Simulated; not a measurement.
Ge(OAc)2 (C₄H₆GeO₄): single points at one geometry.

```yaml
crystal:
  periodic: [false, false, false]
  atoms:
    - {symbol: Ge, position_ang: [-1.200555, -1.554661, -0.000982]}
    - {symbol: O, position_ang: [-0.499065, -0.926980, 2.041368]}
    - {symbol: C, position_ang: [0.661949, -1.014294, 1.554100]}
    - {symbol: C, position_ang: [1.900830, -0.764615, 2.366437]}
    - {symbol: O, position_ang: [0.787926, -1.325261, 0.297977]}
    - {symbol: H, position_ang: [1.644690, -0.636860, 3.432827]}
    - {symbol: H, position_ang: [2.399195, 0.152708, 1.990939]}
    - {symbol: H, position_ang: [2.615555, -1.600119, 2.231083]}
    - {symbol: O, position_ang: [-0.769359, -0.715093, -2.043825]}
    - {symbol: C, position_ang: [-1.148434, 0.385020, -1.555383]}
    - {symbol: C, position_ang: [-1.218582, 1.648448, -2.365334]}
    - {symbol: O, position_ang: [-1.482621, 0.426480, -0.299362]}
    - {symbol: H, position_ang: [-1.038310, 1.433476, -3.433297]}
    - {symbol: H, position_ang: [-0.449609, 2.356978, -1.994220]}
    - {symbol: H, position_ang: [-2.203610, 2.134763, -2.222319]}
basis:
  gaussian: {orbitals: def2-TZVPD, initial_orbitals: start.molden}
hamiltonian: {xc: pbe, dispersion: d4}
scf: {omitted_lower_state_checks: [starts]}
output: {orbitals: {seedname: orbitals}}
```

The file start.molden holds the orbitals of an earlier run on this structure, at another level or in another basis.

```sh
$ dft run in.yaml --threads 4 --pin off --events-out ev --progress --plain --max-ram 4787MiB
```

It prints (some lines left out):

```
Functional definition: PBE
2111 factors; their error is unknown
mean field evaluation 1: about -68937.7030 eV, gradient 1.8e1 eV
mean field evaluation 2: about -68938.0547 eV, gradient 4.2e-1 eV
mean field evaluation 4: about -68938.0078 eV, gradient 6.2e-1 eV
mean field evaluation 8: about -68938.0083 eV, gradient 2.1e-5 eV
mean field -68938.00830780 eV, -2533.4250774514 hartree, gradient 2.1e-5 eV, S^2 0.000000; 0 other end points of the search recorded, 0 dependent functions left out
reference -68938.00837903 eV, -2533.4250800689 hartree; 47, 47 occupied and 369, 369 virtual orbitals, 2111 factors
Total energy: -68938.39858801 eV, -2533.4394199844 hartree
Checks for a lower state left out: starts
```

It took 14 s on 4 threads of Arm Neoverse V1 on a shared host, peak host memory 0.97 GiB.

As the first input, with `gaussian: {orbitals: def2-TZVP, initial_orbitals: start.molden}`, `correlation: {method: mp2}` and without the key `hamiltonian` (abridged; 23 s):

```
Functional definition: HF
mean field -68846.70406775 eV, -2530.0697085178 hartree, gradient 7.2e-6 eV, S^2 0.000000
17 core orbitals not correlated: weight in the atoms' cores, before any rotation towards them, 1.000 or more for the frozen orbitals, at most 0.000 for the correlated occupied ones
second order -48.99087204 eV of doubles, -0.00000000 eV of singles
Total energy: -68895.69493979 eV, -2531.8700898580 hartree
Checks for a lower state left out: starts
```

First input, but with `gaussian: {orbitals: def2-SVP, initial_orbitals: start.molden}`, `hamiltonian: {xc: pbe0, dispersion: d4}` (abridged; 6 s):

```
Functional definition: PBE0
mean field -68917.70933485 eV, -2532.6791039544 hartree, gradient 4.8e-5 eV, S^2 0.000000
Total energy: -68918.04097401 eV, -2532.6912914687 hartree
Checks for a lower state left out: starts
```

The first input with `gaussian: {orbitals: def2-SVP, initial_orbitals: start.molden}` (abridged; 3.1 s):

```
Functional definition: PBE
mean field -68916.41240053 eV, -2532.6314424974 hartree, gradient 1.1e-5 eV, S^2 0.000000
Total energy: -68916.80265434 eV, -2532.6457840604 hartree
Checks for a lower state left out: starts
```

Geometry: PBE-D4/def2-SVP.

Correlated methods freeze 17 core orbitals; core or outer-core shells of Ge are correlated, in sets that lack core-valence functions.
